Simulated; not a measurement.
The program was given this input:
Input:
```yaml
crystal:
  periodic: [false, false, false]
  atoms:
    - {symbol: O, position_ang: [0.00000000, 0.31146300, 1.00926000]}
    - {symbol: C, position_ang: [0.00000000, 0.31146300, -0.21085500]}
    - {symbol: H, position_ang: [0.00000000, -0.62292700, -0.79840500]}
basis:
  gaussian:
    orbitals: def2-TZVP
total_charge: -1
magnetization: {spin_polarized: false}
correlation: {method: mp2}
```

Give the total energy at the level MP2/def2-TZVP run with an electronic-structure code.

-113.6416 Eh

Give the number of basis functions at the level MP2/def2-TZVP.

68

What MP2 correlation energy does MP2/def2-TZVP give?

-0.3913 Eh

The two 1s cores are not correlated. The MP2 energies rest on a spin-restricted Hartree–Fock singlet, which unrestricted orbitals would lower. A gas-phase anion may not be bound at this level; its values then depend on the basis.
